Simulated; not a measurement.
`C[S][Sn][Cl]`. The species carries charge 0 and has multiplicity 1. Sn takes the def2 core potential. The geometry is a stationary point of PBE0-D4/def2-TZVP. It is one conformer, not always the lowest.

```xyz
7

C     0.267   -0.946    0.033
S     0.536    0.152   -1.383
Sn   -0.325    2.350   -0.892
Cl   -1.138    1.967    1.317
H    -0.222   -0.421    0.852
H    -0.353   -1.780   -0.292
H     1.235   -1.322    0.364
```

Task: What is the dipole moment at ωB97M-V/def2-TZVPP? (An estimate is asked.)

Result: Computed: 1.18 D, with components (0.33, 0.38, -1.06) D in this frame, pointing from negative to positive charge.

Task: And with PBE, r2SCAN, B3LYP? (Estimate.)

Result: The calculation gave: PBE 1.04 D, r2SCAN 1.03 D, B3LYP 1.17 D.

Task: Give the Mulliken charges with ωB97M-V, B3LYP, PBE in def2-TZVPP. (Best estimate.)

Result: The calculation gave: 
| atom | ωB97M-V | B3LYP | PBE |
| --- | --- | --- | --- |
| C1 | -0.33 | -0.25 | -0.25 |
| S2 | -0.28 | -0.32 | -0.30 |
| Sn3 | 0.57 | 0.62 | 0.56 |
| Cl4 | -0.38 | -0.41 | -0.38 |
| H5 | 0.14 | 0.12 | 0.12 |
| H6 | 0.14 | 0.12 | 0.12 |
| H7 | 0.14 | 0.12 | 0.12 |

B3LYP here is the variant with VWN-RPA as its local correlation; programs differ in this.

Wall-clock times of runs on this molecule (7 atoms): PBE0-D4/def2-TZVPP single point, 7.5 s; B97M-V/def2-TZVPP single point, 15 s; wB97M-V/def2-TZVPP single point, 21 s; PBE0-D4/def2-TZVP relaxation, 57 s. They ran on 2 threads (processor not recorded). The program was a development build.
